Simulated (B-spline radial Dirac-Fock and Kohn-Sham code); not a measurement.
Widths and yields of inner-shell holes in Am

System: the free americium atom, configuration [Rn] 5f7 7s2.

These are calculated numbers from a radial finite-basis atomic code; the model is independent-particle radiative and Coulomb Auger rates from relativistic LDA hole-state orbitals, with Dirac-Fock energies.

Partial widths are in eV. Coster-Kronig decay leaves a hole in the same principal shell; its rates are the weakest part of the model, often 1.5 to 2.5 times too large and more for N holes. Holes without an open Auger channel, or with an unreliable SCF state, are not listed.

```csv
hole,radiative,Auger,Coster-Kronig,total,fluorescence yield,lifetime (fs)
K (1s),103,2.17,0,105,0.979,0.00624
L1 (2s),2.90,2.29,11.5,16.7,0.173,0.0394
L2 (2p1/2),4.97,3.13,2.54,10.6,0.467,0.0618
L3 (2p3/2),4.16,4.75,0,8.91,0.467,0.0739
M1 (3s),0.141,1.72,18.0,19.9,0.00707,0.0331
M2 (3p1/2),0.152,1.82,13.3,15.3,0.00992,0.0430
M3 (3p3/2),0.170,2.61,8.55,11.3,0.0150,0.0581
M4 (3d3/2),0.225,3.58,0.338,4.14,0.0543,0.159
M5 (3d5/2),0.207,3.85,0,4.05,0.0512,0.162
N1 (4s),0.00860,0.495,14.5,15.0,0.000575,0.0440
N2 (4p1/2),0.0106,0.531,12.3,12.9,0.000826,0.0511
N3 (4p3/2),0.00743,0.602,9.66,10.3,0.000723,0.0641
N4 (4d3/2),0.00504,0.726,5.84,6.58,0.000767,0.100
N5 (4d5/2),0.00388,0.830,5.38,6.22,0.000624,0.106
N6 (4f5/2),0.000163,0.447,0.000585,0.447,0.000365,1.47
N7 (4f7/2),0.000147,0.509,0,0.509,0.000288,1.29
```
